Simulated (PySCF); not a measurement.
Ranking problems on computed properties.

All species are isolated and taken at one optimised geometry, non-relativistic unless stated. Electronic properties by PySCF.

Dipoles, sizes and rotational constants follow the conformer. The torsions of the flexible species, by atom-mapped SMILES:
- `[N:1]#[C:2][C:3]#[C:4][CH2:5][CH2:6][Cl:7]`: C4–C5–C6–Cl7 180°
- `[CH2:1]=[C:2]([CH3:3])[SiH2:4][O:5][C:6]([CH3:7])=[S:8]`: C1–C2–Si4–O5 2°, C2–Si4–O5–C6 178°, Si4–O5–C6–C7 180°
- `[CH3:1][C:2]#[C:3][Si@@:4]([OH:5])([CH2:6][CH3:7])[S:8][CH3:9]`: C3–Si4–C6–C7 -64°, C3–Si4–S8–C9 -58°, H–O5–Si4–C3 -80°
- `[CH:1]#[C:2][CH2:3][P@@H:4](=[O:5])[C:6]([CH3:7])([CH3:8])[CH3:9]`: C2–C3–P4–O5 161°, C3–P4–C6–C7 172°
- `[CH3:1][c:2]1[cH:3][n:4]([CH2:5][C:6]([F:7])([F:8])[F:9])[n:10][n:11]1`: C3–N4–C5–C6 -66°, N4–C5–C6–F7 -177°

The conformers of `CC1=C(C)CP(C)(=O)C1`, `CCC1=C(OC)CPC1` and `C#CP(CO)CCCC` aren't listed.

Problem. Rank by HOMO–LUMO gap, lowest first (PBE0/pcSseg-1 at GFN2-xTB geometries).
A. `CC#C[Si@@](O)(CC)SC`
B. `C=[P@@]1(C)C[C@@H](C)[C@H]1[SiH3]`
C. `C=C(C)[SiH2]OC(C)=S`
D. `N#CC#CCCCl`

Solution. C (5.23 eV), B (5.91 eV), A (6.48 eV), D (7.10 eV).

Problem. By how much do the two ends of that ranking differ?

Solution. By 1.87 eV, between `N#CC#CCCCl` and `C=C(C)[SiH2]OC(C)=S`.

Problem. Rank by dipole moment, highest first (PBE0/pcSseg-1 at GFN2-xTB geometries).
A. `C=[P@@]1(C)C[C@@H](C)[C@H]1[SiH3]`
B. `C#CC[P@@H](=O)C(C)(C)C`
C. `N#CC#CCCCl`
D. `CC#C[Si@@](O)(CC)SC`

Solution. B (3.52 D), C (3.03 D), A (2.77 D), D (2.62 D).

Problem. Rank by HOMO energy, highest first (PBE0/pcSseg-1 at GFN2-xTB geometries).
A. `CC1=C(C)CP(C)(=O)C1`
B. `C=[P@@]1(C)C[C@@H](C)[C@H]1[SiH3]`
C. `CC#C[Si@@](O)(CC)SC`
D. `C#CP(CO)CCCC`
E. `O=[P@H](CC#C)C(C)(C)C`
F. `CCC1=C(OC)CPC1`
G. `N#CC#CCCCl`

Solution. B (-5.39 eV), F (-5.89 eV), C (-6.58 eV), D (-6.83 eV), A (-6.94 eV), E (-7.43 eV), G (-8.67 eV).

Problem. Rank by smallest rotational constant, lowest first (GFN2-xTB).
A. `C=[P@@]1(C)C[C@@H](C)[C@H]1[SiH3]`
B. `Cc1cn(CC(F)(F)F)nn1`
C. `CC([P@H](=O)CC#C)(C)C`
D. `CC#C[Si@@](O)(CC)SC`

Solution. B (0.575 GHz), D (0.626 GHz), C (0.854 GHz), A (0.937 GHz).

Run times: 9 timed runs behind this (PBE0/pcSseg-1 NMR shielding; inputs of 11 to 23 atoms) needed 17 s to 2.6 min of wall time each (median 52 s), on one thread of various Arm Neoverse processors (where recorded). Some hosts were shared with other jobs, which can slow a run.
